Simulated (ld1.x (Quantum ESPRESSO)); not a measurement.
# Pseudopotential generation for Gd (Z = 64): ultrasoft, Wu–Cohen, scalar-relativistic.

```
Element                 : gadolinium (Gd)
Generator               : ld1.x (Quantum ESPRESSO) 7.5
Type                    : ultrasoft
Functional              : Wu–Cohen
Relativity              : scalar-relativistic
Frozen core             : [Kr] 4d10
Valence charge          : 18
Reference configuration : 4f7 5s2 5p6 5d1 6s0.5 6p0 (charge +1.5)
Partial waves           : 5s (bound): rcut 1.70, rcutus 2.15 bohr; 6s (bound): rcut 1.70, rcutus 2.15 bohr; 5p (bound): rcut 2.25, rcutus 2.90 bohr; 6p (bound, empty): rcut 2.25, rcutus 2.90 bohr; 5d (bound): rcut 2.80, rcutus 3.20 bohr; 5d channel at 0.05 Ry: rcut 2.80, rcutus 3.20 bohr; 4f (bound): rcut 1.25, rcutus 1.35 bohr; 4f channel at -1 Ry: rcut 1.25, rcutus 1.35 bohr
Local potential         : all-electron potential smoothed inside 3.05 bohr (lloc = -1)
Core correction         : Bessel-smoothed model core, default radius (core density twice the valence density)
Augmentation charge     : built from norm-conserving waves at rcut, not smoothed further
```

Task: Is the overlap operator S = 1 + Σ q|β⟩⟨β| positive definite (Bessel basis up to 400 Ry)?

Result: Yes: its lowest eigenvalue is 0.08 (p channel).

Its largest configuration-test error is -1291 meV (4f7 5s2 5p6 5d1 6s2 6p0), which is poor. Test run stopped at test 2 of 7 (negative rho).

A Bessel basis up to 400 Ry misses an occupied level by 0.51 Ry, so cutoffs and ghosts were not judged. The potential misses its own reference levels by up to 1.4 eV, so it is not fit for use.

Time and hardware: the run behind this took 1.9 s on one thread (processor not recorded).
